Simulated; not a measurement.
Trial structure: GeH2Cl2, start shape: square pyramidal cap; pre-relaxed with B3LYP (VWN5)/def2-TZVP. The geometry shown is the pre-relaxed one.

```xyz
5

Ge     0.1587     0.1587     0.0347
H      1.7187     0.0376     0.1917
H      0.0376     1.7187     0.1917
Cl    -2.0659     0.1508    -0.2089
Cl     0.1508    -2.0659    -0.2089
```
Charge 0, spin multiplicity 1.

Method: frozen-core MP2/def2-TZVP, restricted.

After 6 energy evaluations the energy has fallen by 0.54 kcal/mol and the intended bonds are there, in a shape that is square planar, trans Cl/H, Cl/H. The end point (C2v): first-order saddle, 867i cm⁻¹. The lowest imaginary mode moves mainly H2, H3. The symmetry of the start probably held the run here.
Displaced along the imaginary mode, the structure relaxes by a further 67.5 kcal/mol and now the bonds are those of the previous point, in a shape that is tetrahedral (now against before: Cl–Ge 2.13 against 2.20 Å; sorted bond angles differing by up to 67°). The end point (C2v): minimum.

Final geometry:
Bonds (Å): Ge1–H2 1.519, Ge1–H3 1.519, Ge1–Cl4 2.135, Ge1–Cl5 2.135; angles (°): H2–Ge1–H3 115.6, H2–Ge1–Cl4 108.2, H2–Ge1–Cl5 108.2, H3–Ge1–Cl4 108.2, H3–Ge1–Cl5 108.2, Cl4–Ge1–Cl5 108.1.

Bonds are judged by distance (1.2 times the sum of covalent radii, 1.32 for bridging hydrogen, 1.5 where pieces are held stiffly; atoms across a flat four-ring of two O, N, S or halogen bridges, and doubly bridged s-block atoms, are not joined).
